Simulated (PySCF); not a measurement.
## Ac(51+): ionisation energy

Ac(51+) [Kr] 4d2 (3F) → Ac(52+) [Kr] 4d1 (2D), as a difference of total energies. Computed with PySCF 2.14 in an even-tempered Gaussian basis (18 s from 6.9 bohr⁻², ratio 2.5; 14 p from 9 bohr⁻², ratio 2.5; 8 d from 9 bohr⁻², ratio 2.5; 4 f from 36 bohr⁻², ratio 2.7; 3 g from 55 bohr⁻², ratio 2.7), with scalar relativity by spin-free X2C-1e. The calculations carry no spin-orbit coupling.

```
method  ionisation energy (eV)
   UHF                  2882.2
  TPSS                  2884.0
revPBE                  2884.0
```

Spin-orbit coupling is strong in these open shells (close to jj coupling). The scalar numbers leave it out and a first-order estimate fails, so it can dominate the gap to the real levels.

Breit and QED terms and the two-electron picture change are absent.

For comparison: 2908 ± 4 eV (theoretical estimate listed by NIST; NIST Atomic Spectra Database, ionization energies).
